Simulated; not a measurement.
Reactions of C$_{2}$H$_{9}$FSi$_{2}$ (`CC([SiH3])[SiH2]F`).

Isolated molecules relaxed with PBE0-D4/def2-TZVP; ΔE leaves out vibrations. CCSD(T)/CBS adds triple-zeta CCSD(T) − MP2 to the extrapolated MP2 energy (def2 sets, frozen cores). This one scheme is used for every species. Functionals use def2-TZVPP. For Br outer-core shells are correlated without core-valence functions, which leaves a few kJ/mol of doubt a bond. Scalar relativity is left out up to krypton. One conformer a species, not always the lowest.

```json
{"reaction": "`CC([SiH3])[SiH2]F` + H₂ → `CC[SiH3]` + `F[SiH3]`", "PBE-D4 (kJ/mol)": "-6"}
{"reaction": "`CC([SiH3])[SiH2]F` + `CO[SiH2]S` → `CO[SiH2]S[SiH2]F` + `CC[SiH3]`", "PBE-D4 (kJ/mol)": "-68"}
{"reaction": "`CC([SiH3])[SiH2]F` + `BNC=C` → `BN(C)C=C` + `F[SiH2]C[SiH3]`", "PBE-D4 (kJ/mol)": "9"}
{"reaction": "`CC([SiH3])[SiH2]F` + `OB(O)Br` → `COB(O)Br` + `F[SiH2]C[SiH3]`", "PBE-D4 (kJ/mol)": "37"}
{"reaction": "`CC([SiH3])[SiH2]F` + `[SiH3]SS` → `[SiH3]SS[SiH3]` + `CC[SiH2]F`", "PBE-D4 (kJ/mol)": "-62"}
{"reaction": "`CC([SiH3])[SiH2]F` + `CN[SiH2]Cl` → `CN([SiH2]F)[SiH2]Cl` + `CC[SiH3]`", "PBE-D4 (kJ/mol)": "-58"}
{"reaction": "`CC([SiH3])[SiH2]F` + H₂O → `CC(O)[SiH3]` + `F[SiH3]`", "PBE-D4 (kJ/mol)": "102"}
```

Problem. Give the CCSD(T)/CBS values in the same order. (Estimate.)

Solution. Computed: -10, -65, 7, 38, -61, -67, 109 kJ/mol.

Largest T1 diagnostic: 0.013, for `BNC=C`.

Wall times of runs on species here: PBE0-D4/def2-TZVP vibrational analysis (13 runs), 0.15 s to 2.5 min each. They ran on 2 to 4 threads of various AMD EPYC, Arm Neoverse and Intel Xeon processors (where recorded), plus one NVIDIA H100 GPU for 2 of the runs. Some shared hosts and GPUs; development build.
